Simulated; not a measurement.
Values are calculated unless marked as measured or tabulated.
Correlation energies from several functionals, in hartree. Species: H 1s1; Fr4+ [Hg] 6p3; Br2+ [Ar] 3d10 4s2 4p3; Cd+ [Kr] 4d10 5s1; Sn4+ [Kr] 4d10. Level of theory: non-relativistic Kohn-Sham, PBE, spin-polarised, spherical densities, point nucleus (a radial shooting solver on a logarithmic mesh with Libxc functionals). Every spin shell is full or empty, so the densities are truly spherical. Functionals are evaluated on that one density, not self-consistently.

functional           H     Fr4+     Br2+      Cd+     Sn4+
PW92         -0.021956  -8.8839  -3.0374  -4.5072  -4.5805
VWN5         -0.021915  -8.9199  -3.0520  -4.5273  -4.6009
PZ           -0.022096  -8.8909  -3.0315  -4.5046  -4.5787
Wigner               0  -4.4537  -1.6903  -2.5028  -2.4909
Chachiyo     -0.021983  -8.7901  -2.9919  -4.4470  -4.5225
PBE         -0.0057073  -5.2247  -1.6090  -2.5097  -2.5474
PBEsol      -0.0076592  -5.8445  -1.8425  -2.8398  -2.8763
P86         -0.0023858  -5.8721  -1.8308  -2.8403  -2.8795
PW91        -0.0063223  -5.6107  -1.7508  -2.7116  -2.7555
AM05         -0.019181  -8.3879  -2.8080  -4.1974  -4.2724
OP (B88)             0  -4.4850  -1.5432  -2.3253  -2.3539
revTPSS              0  -5.2604  -1.6358  -2.5401  -2.5757
SCAN                 0  -5.2518  -1.6145  -2.5053  -2.5180
r2SCAN               0  -5.2707  -1.6274  -2.5191  -2.5316
Tao-Mo               0  -5.1125  -1.5377  -2.4235  -2.4625

Cost: 5 timed runs behind this took 0.07 to 0.34 s of wall time each (median 0.21 s), on one thread (processor not recorded).
